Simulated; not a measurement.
Reactions of H6OSSi2, SMILES `O[SiH2]S[SiH3]`.

Computed with an electronic-structure code on PBE0-D4/def2-TZVP structures; ΔE is electronic, products minus reactants. CCSD(T)/CBS adds triple-zeta CCSD(T) − MP2 to the extrapolated MP2 energy (def2 sets, frozen cores). This one scheme is used for every species. DFT in def2-TZVPP. def2 core potentials past Kr. For Ge, In, Se, Sn outer-core shells are correlated without core-valence functions, which leaves a few kJ/mol of doubt a bond. Scalar relativity is left out up to krypton. Each species was taken in one conformer, which may not be the lowest.

```csv
reaction,ωB97X-V (kcal/mol),ωB97M-V (kcal/mol),B2PLYP (kcal/mol),PBE-D4 (kcal/mol)
`O[SiH2]S[SiH3]` + `CC[Se][SiH3]` → `[SiH3]C[Se][SiH3]` + `CS[SiH2]O`,19.0,18.8,19.2,18.4
`O[SiH2]S[SiH3]` + `C=C[SiH2]N` → `C=C[SiH2]N[SiH3]` + `O[SiH2]S`,1.3,1.3,0.4,3.3
`O[SiH2]S[SiH3]` + `[NH2][AlH2]` → `O[SiH2][NH][AlH2]` + `[SiH3]S`,1.1,1.1,0.3,3.5
`O[SiH2]S[SiH3]` + `N=C(F)[SiH3]` → `O[SiH2]S[SiH2]F` + `N=C[SiH3]`,-36.4,-37.4,-38.6,-33.5
`O[SiH2]S[SiH3]` + `NC(O)O` → `NC(O)O[SiH3]` + `O[SiH2]S`,-5.3,-5.2,-6.3,-2.0
`O[SiH2]S[SiH3]` + `[NH2][SnH3]` → `[NH2][SnH2][SiH2]O` + `[SiH3]S`,11.7,11.8,11.0,8.1
`O[SiH2]S[SiH3]` + `O[CH](Cl)[GeH3]` → `OC([SiH3])Cl` + `O[SiH2][S][GeH3]`,1.1,1.0,0.9,1.2
`O[SiH2]S[SiH3]` + `[CH3][In]([F])[F]` → `[F][In]([F])[SiH3]` + `CS[SiH2]O`,14.3,14.9,14.5,12.5
`O[SiH2]S[SiH3]` + `O[SiH](Cl)Cl` → `O[SiH2]O[SiH](Cl)Cl` + `[SiH3]S`,-12.7,-12.5,-13.6,-8.8
`O[SiH2]S[SiH3]` + `OBCl` → `O[SiH2]S[SiH2]Cl` + `BO`,-0.2,-0.5,0.3,0.8
```

**Question.** Give the CCSD(T)/CBS values in the same order. (Estimate.)

**Answer.** The program gave: 19.3, 1.1, 1.0, -40.2, -4.8, 10.8, 1.6, 15.7, -12.8, -0.6 kcal/mol.

Largest T1 diagnostic: 0.016, for `[F][In]([F])[SiH3]`.

Wall times of runs on species here (5 to 14 atoms): PBE-D4/def2-TZVPP single point (27 runs), 0.75 to 10 s each on 2 to 4 threads, plus one NVIDIA H100 GPU for one of the runs; PBE0-D4/def2-TZVP vibrational analysis (19 runs), 13 s to 5.3 min each on 2 to 4 threads. They ran on various AMD EPYC and Arm Neoverse processors (where recorded). Some hosts and some GPUs were shared, so the times are rough. The program was a development build.
